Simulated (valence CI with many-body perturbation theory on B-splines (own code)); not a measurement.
# Cm XXVI: fill in the table

Level of theory: valence CI with perturbative core correlation (CI+MBPT): three valence electrons over a frozen Dirac-Fock core [Xe] 4f14, radial functions for each j: 7 s, 7 p, 8 d, 6 f, 4 g, 1 h, with the one-electron correlation potential Σ1 (screened to all orders), the two-electron term Σ2, the three-electron term Σ3, Breit, model QED; selected single and double excitations, second order for the rest, scaled by the run's own slope (own B-spline code, finite nucleus).

No measured levels were compared; by estimate terms of the open shell hold to 2 to 4 % of their energy, and close levels can change places. Excitations out of the core, of the other parity, are not computed and may begin above about 88.5 eV (a cautious bound); beyond it only levels of the ground parity were kept, without lifetimes.

| Level | E (cm⁻¹) |
| --- | --- |
| (5d3/2^3) J=3/2 | 0.0 |
| (5d3/2^2 5d5/2) J=5/2 [a] | 99482 |
| (5d3/2^2 5d5/2) J=3/2 | 110630 |
| (5d3/2^2 5d5/2) J=7/2 | ? |
| (5d3/2^2 5d5/2) J=9/2 | ? |
| (5d3/2^2 5d5/2) J=1/2 | 120810 |
| (5d3/2^2 5d5/2) J=5/2 [b] | ? |
| (5d3/2 5d5/2^2) J=7/2 [a] | 217000 |
| (5d3/2 5d5/2^2) J=9/2 | 226290 |
| (5d3/2 5d5/2^2) J=3/2 [a] | 234170 |
| (5d3/2 5d5/2^2) J=1/2 | ? |
| (5d3/2 5d5/2^2) J=5/2 [a] | 242380 |
| (5d3/2 5d5/2^2) J=11/2 | 244970 |
| (5d3/2 5d5/2^2) J=5/2 [b] | 258480 |
| (5d3/2 5d5/2^2) J=7/2 [b] | ? |
| (5d3/2 5d5/2^2) J=3/2 [b] | 296440 |
| (5d5/2^3) J=9/2 | 343080 |
| (5d5/2^3) J=3/2 | 367620 |
| (5d5/2^3) J=5/2 | ? |
| (5d3/2^2 6s) J=3/2 | 1288700 |

Levels are named by their leading jj configuration (3d3/2^4 stands for four electrons in 3d with j = 3/2), which in mixed levels can hold well under half, so a name can repeat and another be missing. Letters in brackets count levels of one name in rising energy.

Q: The levels stand in rising order. What does the calculation give for the missing energies?

A: (5d3/2^2 5d5/2) J=7/2 119440; (5d3/2^2 5d5/2) J=9/2 120610; (5d3/2^2 5d5/2) J=5/2 [b] 162770; (5d3/2 5d5/2^2) J=1/2 239600; (5d3/2 5d5/2^2) J=7/2 [b] 260520; (5d5/2^3) J=5/2 387750.

The calculation behind this took 1.9 min of wall time on one thread of Intel Xeon at 2.3 GHz. The host was shared, so the time is rough.
